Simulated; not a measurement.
## Cost against result

Saddle point of CH$_{8}$ClNSi, closed shell (CH₇NSi ([CH3][SiH2][NH2]) + HCl → SiNH₄Cl ([NH2][SiH2][Cl]) + CH₄; bonds formed: Si1–Cl7, C2–H6; bonds broken: Si1–C2, H6–Cl7), PBE0-D4/def2-TZVP structure:

```
atom    x (Å)    y (Å)    z (Å)
 Si1  -0.1975  -0.3121  -0.7312
  C2   0.7790  -0.5844   1.1271
  H3  -1.1824  -1.3967  -0.8282
  H4   1.0487  -0.7595  -1.4207
  N5  -0.3971   1.2408  -1.3378
  H6  -0.3949  -0.1155   1.0847
 Cl7  -2.0226   0.5081   1.0507
  H8   0.9904  -1.6304   0.9025
  H9   1.6249   0.0637   0.9060
 H10   0.5880  -0.5259   2.2056
 H11   0.2871   1.6566  -1.9463
 H12  -1.1234   1.8554  -1.0124
```

Barriers are electronic and count from the start structure reached by relaxing down the imaginary mode.

Basis: as named in each row; cores frozen in the correlated methods. B3LYP uses VWN-RPA correlation. Extrapolation: Hartree–Fock as exp(−7.88 √X), correlation as X^−2.97.

Times are rough, for one single point on 4 threads of a shared host (Intel Xeon Platinum 8488C).

The estimate by CCSD(T) at an estimated basis limit (MP2 extrapolated from triple and quadruple zeta, plus CCSD(T) − MP2 in triple zeta) is 141.8 kJ/mol.

```csv
method,basis,time (s),barrier (kJ/mol),method less estimate
HF,STO-3G,under 1,292.5,150.7
PBE-D4,STO-3G,under 1,158.3,16.5
SPW92,def2-SVP,under 1,89.8,-52.0
B3LYP-D4,6-31G,under 1,127.3,-14.5
PBE-D4,def2-SVP,under 1,117.0,-24.8
PBE0-D4,def2-SVP,under 1,130.5,-11.3
SPW92,def2-TZVPP,1,88.1,-53.7
PBE-D4,def2-TZVPP,2,114.0,-27.8
BLYP-D4,def2-TZVPP,2,130.6,-11.2
B3LYP-D4,def2-TZVPP,2,139.5,-2.3
BHLYP-D4,def2-TZVPP,2,153.7,11.9
wB97M-V,def2-SVP,3,141.0,-0.8
CAM-B3LYP-D4,def2-TZVPP,3,145.3,3.6
r2SCAN-D4,def2-TZVPP,3,121.2,-20.5
PBE0-D4,def2-TZVPP,3,126.3,-15.5
CCSD(T),def2-SVP,3,175.1,33.3
r2SCAN0-D4,def2-TZVPP,4,129.9,-11.9
RPA on PBE,def2-TZVPP,4,154.9,13.2
PBE-QIDH,def2-TZVPP,4,136.4,-5.4
B2PLYP,def2-TZVPP,5,145.3,3.5
B97M-V,def2-TZVPP,6,140.9,-0.8
wB97X-V,def2-TZVPP,6,143.5,1.7
wB97M-V,def2-TZVPP,7,137.1,-4.7
MP2,def2-QZVPP,18,134.8,-7.0
CCSD(T),def2-TZVPP,77,150.8,9.0
```

All methods are single points on the PBE0-D4 structures.

The T1 diagnostic stays at or below 0.011.

Labels in which every atom is bracketed show which atoms are joined, not bond orders.
